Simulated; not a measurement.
Basis sets compared for (OMe)2Zr(OSiH2)2O (C2H10O5Si2Zr). Total charge 0; singlet. Geometry PBE-D4/def2-SVP. The program on 2 threads of AMD EPYC 7R13 on a shared host and a share (18 GiB) of an NVIDIA H100 80GB HBM3; times are rough, and most runs start from earlier orbitals.

```
atom   x (Å)   y (Å)   z (Å)
 Zr1   0.065  -0.376  -0.101
  O2  -0.613  -1.857   0.944
  C3  -1.103  -2.922   1.700
  O4   1.070  -0.930  -1.660
  C5   1.789  -1.343  -2.782
  O6   1.114   0.871   1.023
 Si7   0.915   2.472   1.474
  O8  -0.495   3.063   0.780
 Si9  -1.712   2.477  -0.216
 O10  -1.387   0.878  -0.592
 H11  -1.033  -2.704   2.790
 H12  -0.528  -3.856   1.501
 H13  -2.173  -3.124   1.462
 H14   1.273  -1.041  -3.721
 H15   2.806  -0.889  -2.794
 H16   1.909  -2.450  -2.800
 H17   0.790   2.569   2.966
 H18   2.071   3.289   0.978
 H19  -1.740   3.300  -1.470
 H20  -3.018   2.573   0.518
```

In the def2 sets Zr takes a core potential, while STO-3G treats all electrons; there is no spin–orbit coupling.

STO-3G and 6-31G are all-electron sets without relativity, so their totals don't compare with the def2 sets.

Binding counts from free atoms (Zr triplet, O triplet, C triplet, Si triplet, H doublet) in the same basis, without a counterpoise term.

```
           level  functions  energy (Eh)  HOMO (eV)  LUMO (eV)  binding per atom (eV)  wall time
       HF/STO-3G         90   -4524.7607      -7.93       7.71                      –      1.4 s
 PBE-D4/def2-SVP        215   -1083.5025      -6.46      -1.18                      –      1.9 s
PBE0-D4/def2-SVP        215   -1083.5405      -7.98      -0.36                   4.38      2.2 s
```

Problem. Estimate the rows for HF/def2-TZVP, PBE-D4/def2-TZVP, PBE0-D4/def2-TZVP (with forces).

Solution. 
```json
{"level": "HF/def2-TZVP", "functions": "391", "energy (Eh)": "-1080.9495", "HOMO (eV)": "-11.66", "LUMO (eV)": "1.71", "binding per atom (eV)": "3.19", "wall time": "2.2 s"}
{"level": "PBE-D4/def2-TZVP", "functions": "391", "energy (Eh)": "-1084.2673", "HOMO (eV)": "-6.59", "LUMO (eV)": "-1.35", "binding per atom (eV)": "–", "wall time": "2.1 s"}
{"level": "PBE0-D4/def2-TZVP (with forces)", "functions": "391", "energy (Eh)": "-1084.3003", "HOMO (eV)": "-8.07", "LUMO (eV)": "-0.50", "binding per atom (eV)": "4.36", "wall time": "3.7 s"}
```
